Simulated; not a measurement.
Pu2+, configuration [Rn] 5f5 7s1 (not the ground configuration).

Calculated with a radial shooting solver on a logarithmic mesh with Libxc functionals: Dirac Kohn-Sham, OLYP, spin-unpolarised, spherical densities, finite nucleus; open shells fill j = l - 1/2 first; Fermi nuclear charge, rms radius 5.8948 fm.

Energy parts (eV):
| part | energy |
|---|---|
| total | -807593.18 |
| kinetic | 999052.92 |
| electron-nucleus | -2091856.95 |
| Hartree | 299014.15 |
| exchange-correlation | -13803.30 |

Orbitals (lengths in bohr, moments of r in powers of bohr):
orbital,occ.,eigenvalue (eV),<r^4>,small-component weight
1s1/2,2,-121876.8,1.751e-07,1.34e-01
2s1/2,2,-22974.59,0.00002347,3.17e-02
2p1/2,2,-22198.45,0.00001330,3.19e-02
2p3/2,4,-17938.84,0.00002604,2.67e-02
3s1/2,2,-5854.851,0.0008334,1.09e-02
3p1/2,2,-5495.492,0.0007024,1.09e-02
3p3/2,4,-4508.225,0.001145,9.36e-03
3d3/2,4,-3933.816,0.0007200,9.26e-03
3d5/2,6,-3735.618,0.0008272,8.89e-03
4s1/2,2,-1523.513,0.01672,4.00e-03
4p1/2,2,-1359.335,0.01689,3.90e-03
4p3/2,4,-1098.850,0.02627,3.31e-03
4d3/2,4,-836.0836,0.02718,3.10e-03
4d5/2,6,-788.4225,0.03067,2.96e-03
4f5/2,6,-442.3479,0.03141,2.62e-03
4f7/2,8,-429.6757,0.03329,2.56e-03
5s1/2,2,-354.6019,0.2934,1.31e-03
5p1/2,2,-289.5294,0.3482,1.22e-03
5p3/2,4,-226.1136,0.5472,1.01e-03
5d3/2,4,-130.3222,0.9050,8.13e-04
5d5/2,6,-120.8550,1.036,7.68e-04
5f5/2,5,-20.5221,8.480,3.66e-04
5f7/2,0,-19.3908,9.625,3.49e-04
6s1/2,2,-66.6467,6.907,3.23e-04
6p1/2,2,-47.4770,10.89,2.60e-04
6p3/2,4,-36.9045,18.88,1.99e-04
6d3/2,0,-15.5948,92.22,9.54e-05
6d5/2,0,-14.7754,110.2,8.72e-05
7s1/2,1,-15.7361,248.0,5.66e-05
7p1/2,0,-11.7817,505.6,3.88e-05
7p3/2,0,-10.4472,776.5,3.10e-05

The highest occupied level is 7s1/2 at -15.736 eV. The configuration is held as typed, so some empty levels lie below it. Summed over all electrons, <r^2> = 64.46 bohr^2, which gives a Langevin (diamagnetic) susceptibility term of -51.1 x 10^-6 cm^3/mol. The density falls to 0.001 e/bohr^3 at r = 4.33 bohr.

The run behind this took 0.23 s of wall time on one thread (processor not recorded).
